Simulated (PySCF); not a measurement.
A PySCF script (with the pyscf-properties extension) for the NMR shieldings of `N#C[C@H]1CC[SiH2]SC1`, C5H9NSSi, on a GFN2-xTB geometry:

```python
import basis_set_exchange as bse
import numpy as np
from pyscf import gto, dft
from pyscf.prop import nmr

atoms = """
N     3.263976   -1.576070    0.185811
C     2.296769   -1.026735   -0.076596
C     1.064652   -0.334513   -0.384330
C    -0.106212   -1.114044    0.236996
C    -1.467583   -0.646108   -0.278510
Si   -1.804458    1.183049    0.122411
S    -0.064729    2.228332   -0.577768
C     1.192092    1.102545    0.126082
H     0.955194   -0.314775   -1.476291
H     0.025730   -2.175406    0.005740
H    -0.063392   -1.010802    1.324898
H    -2.240202   -1.279287    0.159048
H    -1.510961   -0.804189   -1.358995
H    -2.913677    1.742613   -0.627894
H    -1.902774    1.374593    1.569343
H     1.118010    1.135930    1.213490
H     2.150569    1.526900   -0.173344
"""
names = dict.fromkeys(["N", "C", "Si", "S", "H"], "pcSseg-1")
basis = {el: gto.basis.parse(bse.get_basis(n, elements=[el], fmt="nwchem")) for el, n in names.items()}
mol = gto.M(atom=atoms, basis=basis, charge=0, verbose=0)
mf = dft.RKS(mol, xc="PBE0")
mf.grids.level = 2
mf.grids.alignment = dft.numint.BLKSIZE   # the property module wants whole blocks of grid points
mf.conv_tol = 1e-9
mf.kernel()

calc = nmr.RKS(mf)   # GIAO
C = mf.mo_coeff
Co = C[:, mf.mo_occ > 0]
resp = mf.gen_response(singlet=True, hermi=2)
def vind(x):   # induced exchange potential for any number of trial vectors
    d = np.einsum("pi,xij,qj->xpq", C, 2 * x.reshape(-1, C.shape[1], Co.shape[1]), Co, optimize=True)
    return np.einsum("xpq,pi,qj->xij", resp(d - d.transpose(0, 2, 1)), C, Co, optimize=True).ravel()
mo1, _ = nmr.rhf.solve_mo1(calc, with_cphf=vind)
sigma = calc.kernel(mo1)
for i, s in enumerate(sigma):   # ppm
    w = np.linalg.eigvalsh((s + s.T) / 2)
    print("%2d %-2s iso %8.1f  s11 %8.1f  s22 %8.1f  s33 %8.1f" % (i, mol.atom_pure_symbol(i), w.mean(), *w))
```

Question: What are the results?

Answer: 
```
 0 N  iso    -31.5  s11   -196.0  s22   -180.3  s33    281.8
 1 C  iso     60.9  s11    -64.3  s22    -50.3  s33    297.4
 2 C  iso    154.4  s11    141.4  s22    155.7  s33    166.1
 3 C  iso    152.8  s11    145.5  s22    145.9  s33    167.0
 4 C  iso    173.6  s11    162.9  s22    174.7  s33    183.1
 5 Si iso    381.7  s11    350.4  s22    386.5  s33    408.2
 6 S  iso    644.7  s11    467.1  s22    631.4  s33    835.4
 7 C  iso    152.4  s11    138.1  s22    150.1  s33    168.9
 8 H  iso     29.4  s11     25.7  s22     29.7  s33     32.8
 9 H  iso     29.2  s11     23.3  s22     29.0  s33     35.4
10 H  iso     30.1  s11     27.1  s22     29.0  s33     34.1
11 H  iso     30.7  s11     25.7  s22     27.9  s33     38.5
12 H  iso     30.8  s11     26.9  s22     28.7  s33     36.8
13 H  iso     27.1  s11     23.7  s22     24.2  s33     33.5
14 H  iso     26.7  s11     22.8  s22     24.8  s33     32.7
15 H  iso     29.1  s11     24.5  s22     28.5  s33     34.2
16 H  iso     28.7  s11     22.2  s22     28.6  s33     35.5
```

These numbers come from an equivalent density-fitted implementation of the same equations, which agrees with the script to about 0.01 ppm for H and up to a few tenths of a ppm for heavy atoms, so last digits may differ.

Question: Turn these shieldings into chemical shifts. Scale: 15N (267.73 ppm) against NH3; 13C (186.93 ppm) and 29Si (349.16 ppm) and 1H (31.72 ppm) vs TMS; 33S (503.73 ppm) vs CS2 (reference shieldings calculated alike).

Answer: Averaging equivalent atoms: N 0: 299.2; C 1: 126.0; C 7: 34.6; C 3: 34.1; C 2: 32.5; C 4: 13.4; Si 5: -32.5; S 6: -141; H 14: 4.99; H 13: 4.58; H 16: 2.98; H 15: 2.64; H 9: 2.51; H 8: 2.32; H 10: 1.67; H 11: 0.99; H 12: 0.94 ppm. Experimental scales use liquid or dissolved standards, which lie at an offset from isolated NH3 (liquid NH3: subtract about 20 ppm). Unscaled 15N shifts of sp2 nitrogen come out 20 to 40 ppm too high even then.

Size and cost of the density-fitted run: 195 basis functions, 30 s wall time on 1 thread of an Arm Neoverse V1, shared host; peak memory 0.95 GiB.
